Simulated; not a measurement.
Reaction (atomization): `C[CH](C)[AlH][SH]` → Al• + 3 C• + 9 H• + S•

Computed with an electronic-structure code on PBE0-D4/def2-TZVP structures; ΔE is electronic, products minus reactants. CBS: MP2 limit from def2 TZ/QZ plus the TZ coupled-cluster correction, frozen cores. This one scheme is used for every species, atoms too. Functionals use def2-TZVPP. Open shells (•) are unrestricted, without spin–orbit coupling. Spin–orbit coupling would lower the free atoms: a little for Al, C, S. Each species was taken in one conformer, which may not be the lowest.

`C[CH](C)[AlH][SH]`:

Z-matrix (Å, degrees):
```
C
C 1 1.532
H 1 1.096 2 111.1
H 1 1.095 2 111.6 3 -119.0
H 1 1.094 2 112.5 3 120.3
C 2 1.525 1 111.3 3 57.6
Al 2 1.967 1 110.0 3 -174.0
H 2 1.101 1 107.3 3 -60.5
H 6 1.097 2 111.3 1 -55.9
H 6 1.095 2 111.5 1 63.2
H 6 1.094 2 112.4 1 -176.2
S 7 2.189 2 121.4 1 -124.0
H 7 1.585 2 123.1 1 54.9
H 12 1.345 7 93.8 2 -0.8
```

```json
{"level": "LDA (SPW92)", "ΔE (kJ/mol)": "5653.4"}
{"level": "CAM-B3LYP-D4", "ΔE (kJ/mol)": "5035.4"}
{"level": "ωB97M-V", "ΔE (kJ/mol)": "5044.3"}
{"level": "r2SCAN0", "ΔE (kJ/mol)": "4990.8"}
{"level": "CAM-B3LYP", "ΔE (kJ/mol)": "5009.6"}
{"level": "HF/def2-TZVPP", "ΔE (kJ/mol)": "3794.7"}
{"level": "SCS-MP2/def2-TZVPP", "ΔE (kJ/mol)": "4944.8"}
{"level": "MP2/CBS(def2)", "ΔE (kJ/mol)": "5064.1"}
```

(1) What does CCSD(T)/CBS give? (An estimate is asked.)

Largest T1 diagnostic among the species: 0.018.

Results:

(1) The program gave: +5028.9 kJ/mol. The listed levels differ from it by 624.5, 6.5, 15.4, -38.1, -19.3, -1234.2, -84.1, 35.2 kJ/mol.

In def2-TZVPP, CCSD(T) changes the Hartree–Fock value by +1120.2 kJ/mol (the triples alone add +59.8 kJ/mol) and MP2 changes it by +1155.4 kJ/mol; breaking electron pairs costs correlation energy, which Hartree–Fock lacks. The D4 term adds +47.4 kJ/mol with B3LYP and +25.3 kJ/mol with PBE0; it sums over pairs of atoms, weighted by their polarisabilities, and B3LYP, whose exchange is more repulsive, gets the larger term.

B3LYP here is the variant with VWN-RPA as its local correlation; programs differ in this.

For atomizations the MP2-based limit and the directly extrapolated one differ by several kJ/mol either way, and by 10 to 25 for some Ge, Se and Sn compounds, so smaller differences from it don't rank the levels.

Wall-clock times of runs on species here (14 atoms): PBE0-D4/def2-TZVPP single point, 4.7 s; CAM-B3LYP-D4/def2-TZVPP single point, 6 s; B97M-V/def2-TZVPP single point, 15 s; wB97M-V/def2-TZVPP single point, 18 s; PBE0-D4/def2-TZVP vibrational analysis, 4.6 min; CCSD(T)/def2-TZVPP single point, 15 min. They ran on 4 threads of Arm Neoverse V1. The hosts were shared, so the times are rough. The program was a development build.
